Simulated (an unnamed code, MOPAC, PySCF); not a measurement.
Pair of molecules: HBr (SMILES Br) (first 2 atoms) with H4OSi (SMILES O[SiH3]); geometry from B3LYP-D3(BJ)/def2-TZVP.
(charge 0, multiplicity 1):
```csv
atom,x (Å),y (Å),z (Å)
Br,-0.6094,-1.1556,-0.0208
H,-0.1549,-0.4227,1.1354
O,0.4142,0.4928,2.6908
Si,-0.0908,0.1268,4.2355
H,1.0989,1.1549,2.5641
H,1.0380,-0.3805,5.0490
H,-1.1204,-0.9128,4.0636
H,-0.6578,1.3243,4.8970
```

Interaction energies are E(AB) − E(A) − E(B) at the monomers' geometry in the complex; basis-set methods are counterpoise corrected.

Frozen-core correlation. Filled d and f shells under p-block atoms count as core. CBS(a, b) extrapolates the correlation energy as X⁻³ and adds the Hartree–Fock energy of set b. Rows in 6-31G* carry no dispersion term and start afresh at each structure (6-31G* with six Cartesian d functions); the Pople sets are all-electron and without relativity. MP2/6-31G* freezes PySCF's default core, which leaves 3d correlated. The state reached by PM6 isn't checked.

The values were computed with the unnamed code with Gaussian orbitals; MOPAC for PM6 (differences of heats of formation); PySCF for 6-31G* rows, the dispersion terms. Each number belongs to the level named beside it.

```tsv
level	interaction energy (kcal/mol)
PM6	-4.26
PBE-D4/def2-TZVPPD	-5.20
r2SCAN-D4/def2-TZVPPD	-4.89
B3LYP-D4/def2-TZVPPD	-4.88
PBE0-D3(BJ)/def2-TZVPPD	-5.22
MP2/6-31G*	-4.79
SCS-MP2/def2-QZVPPD	-3.74
CCSD/def2-SVPD	-3.28
MP2/CBS(def2-TZVPPD, def2-QZVPPD) + ΔCCSD(T)/def2-TZVPPD	…
```

**Question.** Complete the blanks.

**Answer.** 
- MP2/CBS(def2-TZVPPD, def2-QZVPPD) + ΔCCSD(T)/def2-TZVPPD, interaction energy (kcal/mol): -4.43
